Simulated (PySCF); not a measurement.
This PySCF input asks for the NMR shieldings of `F[CH2][Ge@H]([GeH3])[SiH2]F`, CH$_{8}$F$_{2}$Ge$_{2}$Si; the geometry comes from GFN2-xTB.

```python
import basis_set_exchange as bse
import numpy as np
from pyscf import gto, dft
from pyscf.prop import nmr

atoms = """
F     0.677307    2.032322    1.093526
C     0.107884    1.924893   -0.169215
Ge    0.040176   -0.035835   -0.577815
Ge   -2.104509   -0.836632    0.160047
Si    2.020973   -0.954230    0.291196
F     2.157343   -2.402001   -0.404246
H    -0.870467    2.406371   -0.112910
H     0.745741    2.498794   -0.844348
H    -0.015907   -0.059221   -2.104735
H    -3.174831    0.217330    0.082337
H    -2.640951   -1.992857   -0.630316
H    -2.132473   -1.299756    1.587889
H     1.955527   -1.245104    1.716295
H     3.233510   -0.254546   -0.109871
"""
names = dict.fromkeys(["F", "C", "Ge", "Si", "H"], "pcSseg-1")
basis = {el: gto.basis.parse(bse.get_basis(n, elements=[el], fmt="nwchem")) for el, n in names.items()}
mol = gto.M(atom=atoms, basis=basis, charge=0, verbose=0)
mf = dft.RKS(mol, xc="PBE0")
mf.grids.level = 2
mf.grids.alignment = dft.numint.BLKSIZE   # the property module wants whole blocks of grid points
mf.conv_tol = 1e-9
mf.kernel()

calc = nmr.RKS(mf)   # GIAO
C = mf.mo_coeff
Co = C[:, mf.mo_occ > 0]
resp = mf.gen_response(singlet=True, hermi=2)
def vind(x):   # induced exchange potential for any number of trial vectors
    d = np.einsum("pi,xij,qj->xpq", C, 2 * x.reshape(-1, C.shape[1], Co.shape[1]), Co, optimize=True)
    return np.einsum("xpq,pi,qj->xij", resp(d - d.transpose(0, 2, 1)), C, Co, optimize=True).ravel()
mo1, _ = nmr.rhf.solve_mo1(calc, with_cphf=vind)
sigma = calc.kernel(mo1)
for i, s in enumerate(sigma):   # ppm
    print("%2d %-2s %9.2f" % (i, mol.atom_pure_symbol(i), np.trace(s) / 3))
```

**Question.** Give the expected output.

**Answer.** 
```
 0 F     448.22
 1 C     101.06
 2 Ge   1604.01
 3 Ge   1663.63
 4 Si    332.54
 5 F     426.47
 6 H      26.42
 7 H      26.20
 8 H      27.57
 9 H      28.23
10 H      28.21
11 H      28.13
12 H      25.81
13 H      25.66
```

These numbers come from an equivalent density-fitted implementation of the same equations, which agrees with the script to about 0.01 ppm for H and up to a few tenths of a ppm for heavy atoms, so last digits may differ.

Relativistic effects, spin–orbit coupling among them, are left out; they matter for Ge and for the light atoms bonded to it.

Size and cost of the density-fitted run: 197 basis functions, 82 s wall time on 1 thread of an Arm Neoverse N1, shared host; peak memory 0.84 GiB.
